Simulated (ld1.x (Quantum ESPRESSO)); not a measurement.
## plutonium PAW: all-electron and pseudo phase curves

| Property | Result |
| --- | --- |
| Element | plutonium (Pu) |
| Generator | ld1.x (Quantum ESPRESSO) 7.5 |
| Type | PAW |
| Functional | PBEsol |
| Relativity | scalar-relativistic |
| Frozen core | [Xe] 4f14 5d10 |
| Valence charge | 16 |
| Reference configuration | 5f6 6s2 6p6 6d0 7s1.5 7p0 (charge +0.5) |
| Partial waves | 6s (bound): rcut 1.80, rcutus 2.10 bohr; 7s (bound): rcut 1.80, rcutus 2.10 bohr; 6p (bound): rcut 2.50, rcutus 2.85 bohr; 7p (bound, empty): rcut 2.50, rcutus 2.85 bohr; 6d (bound, empty): rcut 2.65, rcutus 2.80 bohr; 6d channel at 1.1 Ry: rcut 2.65, rcutus 2.80 bohr; 5f (bound): rcut 1.40, rcutus 1.80 bohr; 5f channel at 0.95 Ry: rcut 1.40, rcutus 1.80 bohr |
| Local potential | all-electron potential smoothed inside 1.45 bohr (lloc = -1) |
| Core correction | Bessel-smoothed model core inside 1.60 bohr |
| Augmentation charge | BESSEL, radius 1.50 bohr |

The phase is arctan(r·u′/u) with u = r·R(r), unwrapped; energies in Ry, scanned from -6 to 5 Ry. A pole is an energy at which the radial function vanishes at the test radius. The pseudo phase is shifted by a multiple of π to meet the all-electron one at the reference energy, and phase errors are pseudo minus all-electron; the curves can meet again beyond the range given. Levels narrower than the energy grid can be missing from the lists of poles.

```json
{"channel": "s", "radius (bohr)": "3.08", "reference energy (Ry)": "-0.47", "poles, all-electron": "-3.79, 2.00", "poles, pseudo": "-3.79, 1.97", "unbroken range about the reference energy with phases within 0.05 rad": "below 4.2", "phase error 1 Ry above the reference energy (rad)": "-0.001"}
{"channel": "p", "radius (bohr)": "3.08", "reference energy (Ry)": "-0.21", "poles, all-electron": "-1.67, 3.75", "poles, pseudo": "-1.65", "unbroken range about the reference energy with phases within 0.05 rad": "-0.4 to 0.0", "phase error 1 Ry above the reference energy (rad)": "+0.817"}
{"channel": "d", "radius (bohr)": "3.08", "reference energy (Ry)": "-0.29", "poles, all-electron": "0.67", "poles, pseudo": "-5.67, 0.67", "unbroken range about the reference energy with phases within 0.05 rad": "-5.6 to 2.8", "phase error 1 Ry above the reference energy (rad)": "-0.000"}
{"channel": "f", "radius (bohr)": "3.08", "reference energy (Ry)": "-0.36", "poles, all-electron": "-0.27, 3.60", "poles, pseudo": "-0.27, 3.60", "unbroken range about the reference energy with phases within 0.05 rad": "the whole range", "phase error 1 Ry above the reference energy (rad)": "+0.000"}
```

Note: ghost state, extra bound levels that the all-electron valence spectrum of the same l lacks: s at -239.5 eV (p, d not tested). A true bound ghost makes a file unfit for plane-wave use. Its overlap operator is not positive definite in a basis up to 400 Ry (lowest eigenvalue p -0.31, d -1.28), so the file is unfit for use: the generalised eigenproblem breaks down once the basis is large enough, and its test numbers describe a broken file.

Phases in the s channel:

| E (Ry) | all-electron | pseudo |
| --- | --- | --- |
| -6.00 | 1.421 | 1.421 |
| -5.48 | 1.411 | 1.411 |
| -4.96 | 1.398 | 1.398 |
| -4.44 | 1.375 | 1.375 |
| -3.92 | 1.150 | 1.150 |
| -3.40 | -1.744 | -1.744 |
| -2.88 | -1.785 | -1.785 |
| -2.36 | -1.825 | -1.825 |
| -1.84 | -1.882 | -1.882 |
| -1.32 | -1.985 | -1.986 |
| -0.80 | -2.235 | -2.235 |
| -0.28 | -3.132 | -3.132 |
| 0.24 | -4.199 | -4.200 |
| 0.76 | -4.503 | -4.504 |
| 1.28 | -4.624 | -4.625 |
| 1.80 | -4.692 | -4.695 |
| 2.32 | -4.742 | -4.746 |
| 2.84 | -4.785 | -4.792 |
| 3.36 | -4.832 | -4.845 |
| 3.88 | -4.892 | -4.921 |
| 4.40 | -4.991 | -5.076 |
| 4.92 | -5.224 | -5.660 |

The phases are scanned on a grid, which can step over a narrow ghost, so a range of agreement may be shorter than given.

The calculation behind this took 3.8 s of wall time on one thread (processor not recorded).
